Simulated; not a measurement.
**Nudged elastic band run: CH₉AlOSi₂**

The input (input.yaml):

```yaml
crystal:
  periodic: [false, false, false]
  atoms:
    - { symbol: Al, position_ang: [-2.705747, 1.713941, 0.940611] }
    - { symbol: O, position_ang: [-1.083404, 1.188181, 1.185999] }
    - { symbol: C, position_ang: [0.042404, 0.919592, 0.382139] }
    - { symbol: Si, position_ang: [0.275103, -0.977025, 0.161103] }
    - { symbol: Si, position_ang: [2.147314, -1.496193, -1.179141] }
    - { symbol: H, position_ang: [-3.589781, 1.773429, 2.260009] }
    - { symbol: H, position_ang: [-3.180746, 2.105838, -0.534923] }
    - { symbol: H, position_ang: [-0.022611, 1.392574, -0.629033] }
    - { symbol: H, position_ang: [0.957994, 1.337429, 0.862107] }
    - { symbol: H, position_ang: [-0.974016, -1.523297, -0.487478] }
    - { symbol: H, position_ang: [0.416923, -1.63011, 1.511103] }
    - { symbol: H, position_ang: [2.251706, -2.983605, -1.390956] }
    - { symbol: H, position_ang: [3.418409, -1.018477, -0.525826] }
    - { symbol: H, position_ang: [2.03365, -0.831577, -2.527015] }
basis:
  gaussian: { orbitals: def2-SVP }
hamiltonian:
  xc: pbe
neb:
  order_check: false
  images: 5
  f_tol: 0.05
  max_iterations: 60
  final_atoms:
    - { symbol: Al, position_ang: [-0.96152235, 2.00397679, 0.84411104] }
    - { symbol: O, position_ang: [-2.29029103, 0.58426629, 0.35981084] }
    - { symbol: C, position_ang: [-0.93034362, 0.41379431, -0.33971966] }
    - { symbol: Si, position_ang: [0.02122227, -1.16279197, 0.04496604] }
    - { symbol: Si, position_ang: [2.18181796, -0.96174427, -0.8736133] }
    - { symbol: H, position_ang: [-0.47525745, 1.76781199, 2.35062829] }
    - { symbol: H, position_ang: [-1.4119816, 3.41728886, 0.25482533] }
    - { symbol: H, position_ang: [-1.12480081, 0.5591876, -1.42014081] }
    - { symbol: H, position_ang: [-2.45272712, -0.15296027, 0.98197645] }
    - { symbol: H, position_ang: [-0.64404841, -2.4162409, -0.48404485] }
    - { symbol: H, position_ang: [0.10621872, -1.32354077, 1.54455894] }
    - { symbol: H, position_ang: [2.94427969, -2.24528157, -0.68162008] }
    - { symbol: H, position_ang: [2.9318981, 0.15821601, -0.20446647] }
    - { symbol: H, position_ang: [2.09273365, -0.67128209, -2.34857278] }
  initial_path:
    images:
      - { positions_ang: [[-2.705747, 1.713941, 0.940611], [-1.083404, 1.188181, 1.185999], [0.042404, 0.919592, 0.382139], [0.275103, -0.977025, 0.161103], [2.147314, -1.496193, -1.179141], [-3.589781, 1.773429, 2.260009], [-3.180746, 2.105838, -0.534923], [-0.022611, 1.392574, -0.629033], [0.957994, 1.337429, 0.862107], [-0.974016, -1.523297, -0.487478], [0.416923, -1.63011, 1.511103], [2.251706, -2.983605, -1.390956], [3.418409, -1.018477, -0.525826], [2.03365, -0.831577, -2.527015]] }
      - { positions_ang: [[-2.56420313, 1.83601478, 0.94430948], [-1.25958292, 0.92965411, 1.06601379], [-0.1135833, 0.7678271, 0.29478924], [0.31264427, -1.06558399, 0.11138283], [2.18292374, -1.39917537, -1.15023514], [-3.04802263, 2.2083743, 2.22877794], [-3.21462221, 2.28771524, -0.42716714], [-0.18321553, 1.21041739, -0.72947164], [0.48025252, 0.98151915, 1.0327736], [-0.85624337, -1.72432999, -0.54449266], [0.45672451, -1.67574477, 1.47733456], [2.44667663, -2.83506633, -1.30926591], [3.32520457, -0.77661831, -0.47674951], [2.02224486, -0.77430331, -2.48930044]] }
      - { positions_ang: [[-2.42265927, 1.95808856, 0.94800796], [-1.43576184, 0.67112721, 0.94602858], [-0.2695706, 0.61606221, 0.20743947], [0.35018555, -1.15414299, 0.06166266], [2.21853347, -1.30215775, -1.12132928], [-2.50626427, 2.6433196, 2.19754688], [-3.24849843, 2.46959248, -0.31941127], [-0.34382005, 1.02826078, -0.82991028], [0.00251103, 0.6256093, 1.2034402], [-0.73847073, -1.92536297, -0.60150733], [0.49652602, -1.72137954, 1.44356611], [2.64164726, -2.68652766, -1.22757582], [3.23200014, -0.53475962, -0.42767302], [2.01083972, -0.71702962, -2.45158587]] }
      - { positions_ang: [[-2.2811154, 2.08016235, 0.95170645], [-1.61194077, 0.41260032, 0.82604337], [-0.4255579, 0.46429731, 0.12008971], [0.38772682, -1.24270198, 0.01194249], [2.25414321, -1.20514012, -1.09242342], [-1.9645059, 3.07826491, 2.16631581], [-3.28237464, 2.65146971, -0.21165541], [-0.50442458, 0.84610417, -0.93034891], [-0.47523045, 0.26969945, 1.3741068], [-0.6206981, -2.12639596, -0.65852199], [0.53632753, -1.7670143, 1.40979767], [2.83661789, -2.53798899, -1.14588572], [3.13879571, -0.29290093, -0.37859653], [1.99943458, -0.65975593, -2.41387131]] }
      - { positions_ang: [[-1.84125105, 2.05476716, 0.91584131], [-1.83805752, 0.46982231, 0.67063253], [-0.59381981, 0.44746298, -0.03318008], [0.26555864, -1.21606531, 0.02295034], [2.23003479, -1.12400817, -1.01948671], [-1.46808975, 2.64144727, 2.22775331], [-2.6589103, 2.90674276, -0.05616183], [-0.71121666, 0.75046531, -1.09361288], [-1.13439601, 0.12881288, 1.24339668], [-0.62848154, -2.22301094, -0.60036295], [0.39295793, -1.61918979, 1.45471809], [2.87250516, -2.44041985, -0.99113051], [3.06982984, -0.14252862, -0.32055318], [2.03053427, -0.66359798, -2.39210513]] }
      - { positions_ang: [[-1.4013867, 2.02937197, 0.87997618], [-2.06417427, 0.5270443, 0.51522169], [-0.76208171, 0.43062864, -0.18644987], [0.14339046, -1.18942864, 0.03395819], [2.20592637, -1.04287622, -0.94655001], [-0.9716736, 2.20462963, 2.2891908], [-2.03544595, 3.16201581, 0.09933175], [-0.91800874, 0.65482645, -1.25687684], [-1.79356157, -0.0120737, 1.11268657], [-0.63626497, -2.31962592, -0.5422039], [0.24958832, -1.47136528, 1.49963852], [2.90839242, -2.34285071, -0.83637529], [3.00086397, 0.00784369, -0.26250982], [2.06163396, -0.66744003, -2.37033895]] }
      - { positions_ang: [[-0.96152235, 2.00397679, 0.84411104], [-2.29029103, 0.58426629, 0.35981084], [-0.93034362, 0.41379431, -0.33971966], [0.02122227, -1.16279197, 0.04496604], [2.18181796, -0.96174427, -0.8736133], [-0.47525745, 1.76781199, 2.35062829], [-1.4119816, 3.41728886, 0.25482533], [-1.12480081, 0.5591876, -1.42014081], [-2.45272712, -0.15296027, 0.98197645], [-0.64404841, -2.4162409, -0.48404485], [0.10621872, -1.32354077, 1.54455894], [2.94427969, -2.24528157, -0.68162008], [2.9318981, 0.15821601, -0.20446647], [2.09273365, -0.67128209, -2.34857278]] }
```

Run as:

```bash
$ dft run input.yaml --threads 2 --pin off --max-ram 3072MiB --backend cpu --events-out ev --progress --plain --runs-dir out
```

Output, in part (warnings, iteration lines, the closing report on the highest movable image, with atoms numbered from 0):

```
NEB end point (image 0): max|allowed force component| = 1.030e-2 eV/Å (the criterion of neb.relax_end_points is 1.000e-2)
NEB end point (image 6): max|allowed force component| = 4.472e-3 eV/Å (the criterion of neb.relax_end_points is 1.000e-2)
NEB iter   1: max|band force component| = 7.724e0 eV/Å  barrier→ = 4.8139 eV  barrier← = 3.6404 eV  Δτ_max = 0.2000 Å  (193 SCF iters)
NEB iter   2: max|band force component| = 5.167e0 eV/Å  barrier→ = 3.5554 eV  barrier← = 2.3819 eV  Δτ_max = 0.2000 Å  (150 SCF iters)
NEB iter   3: max|band force component| = 2.704e0 eV/Å  barrier→ = 2.5075 eV  barrier← = 1.3340 eV  Δτ_max = 0.2000 Å  (155 SCF iters)
NEB iter   4: max|band force component| = 2.900e0 eV/Å  barrier→ = 1.9381 eV  barrier← = 0.7646 eV  Δτ_max = 0.1018 Å  (155 SCF iters)
NEB iter   5: max|band force component| = 2.145e0 eV/Å  barrier→ = 1.8231 eV  barrier← = 0.6496 eV  Δτ_max = 0.1008 Å  (145 SCF iters)
NEB iter   6: max|band force component| = 6.886e-1 eV/Å  barrier→ = 1.7439 eV  barrier← = 0.5704 eV  Δτ_max = 0.1806 Å  (145 SCF iters)
NEB iter   7: max|band force component| = 3.473e-1 eV/Å  barrier→ = 1.6883 eV  barrier← = 0.5148 eV  CI = image 4  Δτ_max = 0.1987 Å  (144 SCF iters)
NEB iter   8: max|band force component| = 2.977e0 eV/Å  barrier→ = 2.1589 eV  barrier← = 0.9855 eV  CI = image 4  Δτ_max = 0.1015 Å  (144 SCF iters)
NEB iter   9: max|band force component| = 2.854e0 eV/Å  barrier→ = 2.2881 eV  barrier← = 1.1146 eV  CI = image 4  Δτ_max = 0.1979 Å  (144 SCF iters)
NEB iter  10: max|band force component| = 2.226e0 eV/Å  barrier→ = 2.5442 eV  barrier← = 1.3708 eV  CI = image 4  Δτ_max = 0.1963 Å  (143 SCF iters)
NEB iter  11: max|band force component| = 1.730e0 eV/Å  barrier→ = 2.8005 eV  barrier← = 1.6270 eV  CI = image 4  Δτ_max = 0.2000 Å  (142 SCF iters)
NEB iter  12: max|band force component| = 1.640e0 eV/Å  barrier→ = 3.0204 eV  barrier← = 1.8470 eV  CI = image 4  Δτ_max = 0.2000 Å  (141 SCF iters)
NEB iter  13: max|band force component| = 1.475e0 eV/Å  barrier→ = 3.1888 eV  barrier← = 2.0153 eV  CI = image 4  Δτ_max = 0.1999 Å  (142 SCF iters)
NEB iter  14: max|band force component| = 1.439e0 eV/Å  barrier→ = 3.4601 eV  barrier← = 2.2866 eV  CI = image 4  Δτ_max = 0.2000 Å  (144 SCF iters)
NEB iter  15: max|band force component| = 6.781e-1 eV/Å  barrier→ = 3.5288 eV  barrier← = 2.3554 eV  CI = image 4  Δτ_max = 0.1987 Å  (142 SCF iters)
NEB iter  16: max|band force component| = 5.611e-1 eV/Å  barrier→ = 3.4614 eV  barrier← = 2.2879 eV  CI = image 4  Δτ_max = 0.1374 Å  (148 SCF iters)
NEB iter  17: max|band force component| = 4.608e-1 eV/Å  barrier→ = 3.4056 eV  barrier← = 2.2322 eV  CI = image 4  Δτ_max = 0.0908 Å  (142 SCF iters)
NEB iter  18: max|band force component| = 3.761e-1 eV/Å  barrier→ = 3.3854 eV  barrier← = 2.2119 eV  CI = image 4  Δτ_max = 0.1515 Å  (146 SCF iters)
NEB iter  19: max|band force component| = 3.633e-1 eV/Å  barrier→ = 3.3617 eV  barrier← = 2.1882 eV  CI = image 4  Δτ_max = 0.1994 Å  (141 SCF iters)
NEB iter  20: max|band force component| = 2.467e-1 eV/Å  barrier→ = 3.3522 eV  barrier← = 2.1788 eV  CI = image 4  Δτ_max = 0.2000 Å  (141 SCF iters)
NEB iter  21: max|band force component| = 2.875e-1 eV/Å  barrier→ = 3.3370 eV  barrier← = 2.1636 eV  CI = image 4  Δτ_max = 0.0992 Å  (145 SCF iters)
NEB iter  22: max|band force component| = 3.093e-1 eV/Å  barrier→ = 3.3282 eV  barrier← = 2.1547 eV  CI = image 4  Δτ_max = 0.0501 Å  (143 SCF iters)
NEB iter  23: max|band force component| = 2.848e-1 eV/Å  barrier→ = 3.3242 eV  barrier← = 2.1508 eV  CI = image 4  Δτ_max = 0.0501 Å  (146 SCF iters)
NEB iter  24: max|band force component| = 2.368e-1 eV/Å  barrier→ = 3.3212 eV  barrier← = 2.1477 eV  CI = image 4  Δτ_max = 0.0505 Å  (144 SCF iters)
NEB iter  25: max|band force component| = 1.519e-1 eV/Å  barrier→ = 3.3185 eV  barrier← = 2.1450 eV  CI = image 4  Δτ_max = 0.0501 Å  (145 SCF iters)
NEB iter  26: max|band force component| = 1.068e-1 eV/Å  barrier→ = 3.3172 eV  barrier← = 2.1438 eV  CI = image 4  Δτ_max = 0.0503 Å  (147 SCF iters)
NEB iter  27: max|band force component| = 1.170e-1 eV/Å  barrier→ = 3.3165 eV  barrier← = 2.1430 eV  CI = image 4  Δτ_max = 0.0504 Å  (145 SCF iters)
NEB iter  28: max|band force component| = 1.221e-1 eV/Å  barrier→ = 3.3161 eV  barrier← = 2.1427 eV  CI = image 4  Δτ_max = 0.0505 Å  (145 SCF iters)
NEB iter  29: max|band force component| = 1.442e-1 eV/Å  barrier→ = 3.3163 eV  barrier← = 2.1428 eV  CI = image 4  Δτ_max = 0.0252 Å  (146 SCF iters)
NEB iter  30: max|band force component| = 9.964e-2 eV/Å  barrier→ = 3.3157 eV  barrier← = 2.1422 eV  CI = image 4  Δτ_max = 0.0250 Å  (150 SCF iters)
NEB iter  31: max|band force component| = 8.843e-2 eV/Å  barrier→ = 3.3156 eV  barrier← = 2.1422 eV  CI = image 4  Δτ_max = 0.0250 Å  (131 SCF iters)
NEB iter  32: max|band force component| = 6.927e-2 eV/Å  barrier→ = 3.3156 eV  barrier← = 2.1421 eV  CI = image 4  Δτ_max = 0.0501 Å  (126 SCF iters)
NEB iter  33: max|band force component| = 1.452e-1 eV/Å  barrier→ = 3.3156 eV  barrier← = 2.1421 eV  CI = image 4  Δτ_max = 0.0251 Å  (131 SCF iters)
NEB iter  34: max|band force component| = 8.779e-2 eV/Å  barrier→ = 3.3156 eV  barrier← = 2.1421 eV  CI = image 4  Δτ_max = 0.0250 Å  (131 SCF iters)
NEB iter  35: max|band force component| = 5.878e-2 eV/Å  barrier→ = 3.3156 eV  barrier← = 2.1421 eV  CI = image 4  Δτ_max = 0.0250 Å  (124 SCF iters)
NEB iter  36: max|band force component| = 2.795e-2 eV/Å  barrier→ = 3.3156 eV  barrier← = 2.1421 eV  CI = image 4  Δτ_max = 0.0000 Å  (270 SCF iters)
Total energy: -25554.30285722 eV, -939.1033086744 hartree
Atom 0 at    -1.771035     2.090586     0.804235 Å, force    -0.000151    -0.000905     0.000312 eV/Å
Atom 1 at    -2.081572     0.256291     1.024344 Å, force     0.000405     0.000979    -0.000739 eV/Å
Atom 2 at    -0.689019     0.315164     0.190411 Å, force    -0.000443     0.000666    -0.000593 eV/Å
Atom 3 at     0.134902    -1.369200    -0.001165 Å, force    -0.000737    -0.000218    -0.000261 eV/Å
Atom 4 at     2.229310    -0.998979    -1.022588 Å, force     0.000019     0.000223     0.000089 eV/Å
Atom 5 at    -1.307198     2.843762     2.127509 Å, force    -0.000158    -0.000031     0.000103 eV/Å
Atom 6 at    -2.441092     2.745847    -0.484624 Å, force    -0.000418     0.000363     0.000230 eV/Å
Atom 7 at    -0.869698     0.760082    -0.817378 Å, force     0.000196    -0.000052    -0.000267 eV/Å
Atom 8 at    -0.913158     0.392697     1.440869 Å, force     0.000804    -0.000443     0.000723 eV/Å
Atom 9 at    -0.692036    -2.316062    -0.836649 Å, force     0.000266     0.000001     0.000137 eV/Å
Atom 10 at     0.324124    -1.987137     1.358738 Å, force     0.000232    -0.000301     0.000080 eV/Å
Atom 11 at     2.894873    -2.317873    -1.312904 Å, force    -0.000102    -0.000104     0.000518 eV/Å
Atom 12 at     3.120713    -0.188146    -0.121488 Å, force    -0.000005     0.000215    -0.000105 eV/Å
Atom 13 at     2.048084    -0.256333    -2.320609 Å, force     0.000093    -0.000393    -0.000228 eV/Å
Dipole moment:     0.153995    -0.021986    -0.087550 e Å
```

The forces met the threshold. Neighbouring images differ by up to 2.9 eV, so the band resolves the path poorly. A vibrational analysis at the climbing image gives one clearly imaginary mode, 1583i cm⁻¹: a first-order saddle point. The orbitals stay closed-shell, which can raise the energy where a bond breaks towards radicals; this wasn't checked here.

Final band (atoms are numbered from 1 in the order of the input):

```json
{"image": "0", "path coordinate (Å)": "0.00", "energy (kcal/mol)": "0.0", "C3–H9 (Å)": "1.12", "Al1–C3 (Å)": "2.91", "O2–H9 (Å)": "2.07"}
{"image": "1", "path coordinate (Å)": "1.77", "energy (kcal/mol)": "1.7", "C3–H9 (Å)": "1.12", "Al1–C3 (Å)": "3.03", "O2–H9 (Å)": "2.06"}
{"image": "2", "path coordinate (Å)": "3.55", "energy (kcal/mol)": "1.9", "C3–H9 (Å)": "1.12", "Al1–C3 (Å)": "2.89", "O2–H9 (Å)": "2.11"}
{"image": "3", "path coordinate (Å)": "5.32", "energy (kcal/mol)": "9.3", "C3–H9 (Å)": "1.12", "Al1–C3 (Å)": "2.58", "O2–H9 (Å)": "2.11"}
{"image": "4", "path coordinate (Å)": "7.09", "energy (kcal/mol)": "76.5", "C3–H9 (Å)": "1.27", "Al1–C3 (Å)": "2.17", "O2–H9 (Å)": "1.25"}
{"image": "5", "path coordinate (Å)": "8.80", "energy (kcal/mol)": "29.7", "C3–H9 (Å)": "2.05", "Al1–C3 (Å)": "1.98", "O2–H9 (Å)": "0.98"}
{"image": "6", "path coordinate (Å)": "10.51", "energy (kcal/mol)": "27.1", "C3–H9 (Å)": "2.09", "Al1–C3 (Å)": "1.98", "O2–H9 (Å)": "0.98"}
```

The run took 8.4 min on 2 threads of Arm Neoverse V1, with other jobs on the host, peak memory 0.18 GiB.
